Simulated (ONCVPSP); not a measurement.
# Pseudopotential generation for radium (Ra): ONCV, PBE, scalar-relativistic.

* Element: Ra (Z = 88)
* Generator: ONCVPSP 4.0.1
* Type: optimised norm-conserving Vanderbilt (ONCV)
* Functional: PBE
* Relativity: scalar-relativistic
* Frozen core: [Xe] 4f14 5d10
* Valence charge: 10
* Reference configuration: 6s2 6p6 7s2
* Partial waves: 6s+7s: rc 2.40 bohr, ncon 4, nbas 8, qcut 4.5 1/bohr, 2 projectors; 6p: rc 3.20 bohr, ncon 4, nbas 8, qcut 3.5 1/bohr, 3 projectors, debl 0.7 Ha; d scattering state at 0.43 Ha: rc 3.00 bohr, ncon 5, nbas 8, qcut 3.5 1/bohr, 2 projectors, debl 1.4 Ha
* Local potential: polynomial inside 1.65 bohr (lpopt 5, dvloc0 0 Ha)
* Core correction: Teter function, fcfact 5.75, rcfact 1.45

In the d channel the program set the typed energies aside and used 0.050, 1.450 Ha.

All-electron outer shells of the reference configuration (PBE, scalar-relativistic, ld1.x):

```csv
shell,level (eV),outermost node (bohr),outermost maximum (bohr)
6s,-34.97,0.86,1.53
6p,-16.58,0.98,1.84
7s,-3.28,2.00,4.10
```

(1) Estimate the cutoffs (Ha) at which the residual kinetic energy of the hardest occupied pseudo-wave falls to 1 and 0.1 mHa per electron.

(2) Does the potential have ghost states?

## Answers

(1) 8.0 Ha and 9.5 Ha.

(2) No bound ghost flagged; GHOST(+) flagged for p at 91.6 eV.

Its largest configuration-test error is -0.3 meV (6s2 6p6 7s1.5). 3 of 4 tests not solved or not reliable.

Timing: the ONCVPSP run behind this took 6 s of wall time on one thread (processor not recorded).
